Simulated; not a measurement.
The structure below was handed to an optimiser as a first guess. GeC(CH3)2, start arrangement: one intended bridge.

```xyz
10

Ge    -0.5011     0.0000    -1.9959
C     -0.5011     0.0000    -0.0359
C     -1.2611     0.0000     1.2865
H     -2.3339     0.0000     1.0910
H     -0.9976    -0.8929     1.8590
H     -0.9976     0.8929     1.8590
C      1.3752     0.0000    -1.0159
H      1.7390     0.0000     0.0116
H      1.7390    -0.8898    -1.5297
H      1.7390     0.8898    -1.5297
```
Charge 0, spin multiplicity 1.

Method: B3LYP (VWN5)-D3(BJ)/def2-TZVP, restricted.

After 16 energy evaluations the energy has fallen by 63.0 kcal/mol and the atoms rearrange to a network that is three-dimensional, 9 bonds (1 C with 3 neighbours, 2 C with 4 neighbours, 1 Ge with 1 neighbour). Against the start: No longer counted as bonds: Ge1–C7 (2.12 → 3.02 Å). Newly counted as bonds: C2–C7 (2.12 → 1.51 Å). The end point (Cs): first-order saddle, 224i cm⁻¹. The lowest imaginary mode moves mainly H10, H9, H8. The symmetry of the start probably held the run here.
Followed downhill from there, the structure relaxes by a further 3.02 kcal/mol and now the bonds are those of the previous point: three-dimensional, 9 bonds (1 C with 3 neighbours, 2 C with 4 neighbours, 1 Ge with 1 neighbour) (now against before: another conformation, Ge–C–C–H torsions 0/121° against 0/60/121/180°). The end point (C2v): minimum.

Final geometry:
```xyz
10

Ge    -1.3402    -0.4253    -1.9663
C     -0.3321    -0.1005    -0.4878
C     -0.9431     0.1368     0.8659
H     -2.0361     0.0947     0.8611
H     -0.5896    -0.6079     1.5900
H     -0.6548     1.1205     1.2576
C      1.1704    -0.0503    -0.5325
H      1.6064    -0.7999     0.1399
H      1.5802    -0.2290    -1.5308
H      1.5387     0.9274    -0.1972
```

The multiplicity was held at 1; other spin states were not compared, and one may lie lower. Bonds are judged by distance (1.2 times the sum of covalent radii, 1.32 for bridging hydrogen, 1.5 where pieces are held stiffly; atoms across a flat four-ring of two O, N, S or halogen bridges, and doubly bridged s-block atoms, are not joined).
